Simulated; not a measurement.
Start from `N[SiH](F)[SiH2]O` and change one atom or group to get `N[SiH](F)Br`.

PBE0-D4/def2-TZVP geometries, multiplicity 1. Each molecule was computed in one conformer, which needn't be the lowest.

Scalar relativity is left out up to krypton.

```csv
property,`N[SiH](F)[SiH2]O`
size of the dipole moment (B3LYP/def2-TZVPP) / D,2.76
zero-point energy (PBE0-D4/def2-TZVP) / kJ/mol,183.6
"ideal-gas entropy at 298 K and 1 bar (rigid rotor, harmonic PBE0-D4/def2-TZVP) / J/(mol·K)",375
size of the dipole moment (PBE/def2-TZVPP) / D,2.80
HOMO–LUMO gap (B3LYP/def2-TZVPP) / eV,6.94
HOMO–LUMO gap (PBE/def2-TZVPP) / eV,5.20
```

What does the change do to each property? (Estimate.)

The program gave:
```
                                                                                  property  `N[SiH](F)Br`  shift
                                          size of the dipole moment (B3LYP/def2-TZVPP) / D           2.51  -0.25
                                            zero-point energy (PBE0-D4/def2-TZVP) / kJ/mol          102.7  -80.9
ideal-gas entropy at 298 K and 1 bar (rigid rotor, harmonic PBE0-D4/def2-TZVP) / J/(mol·K)            329    -46
                                            size of the dipole moment (PBE/def2-TZVPP) / D           2.47  -0.33
                                                     HOMO–LUMO gap (B3LYP/def2-TZVPP) / eV           8.23   1.29
                                                       HOMO–LUMO gap (PBE/def2-TZVPP) / eV           6.47   1.27
```

With PBE0 the HOMO falls by 0.48 eV and the LUMO rises by 1.00 eV, so the gap widens by about 1.48 eV. PBE moves the HOMO by -0.31 eV and ωB97M-V by -0.70 eV. The zero-point energy changes by -80.9 kJ/mol with -12 modes. Dipoles are sizes alone; their direction can turn. Modes under 60 cm⁻¹, often nearly free rotors, make the harmonic entropy too high.

B3LYP here is the variant with VWN-RPA as its local correlation; programs differ in this.

Spin–orbit coupling is left out; it splits and shifts lone-pair levels of the heavy atoms by tenths of an eV.

Wall-clock times of runs on species here (7 to 11 atoms): PBE0-D4/def2-TZVPP single point (2 runs), 2.2 to 3.3 s each; wB97M-V/def2-TZVPP single point (2 runs), 7 to 9.1 s each; B97M-V/def2-TZVPP single point (2 runs), 6.5 to 11 s each; PBE0-D4/def2-TZVP relaxation (2 runs), 64 to 77 s each; PBE0-D4/def2-TZVP vibrational analysis (2 runs), 1.9 to 2.5 min each. They ran on 2 to 4 threads of AMD EPYC 7R13 or Intel Xeon 6975P-C (where recorded). Some hosts were shared with other jobs. The program was a development build.
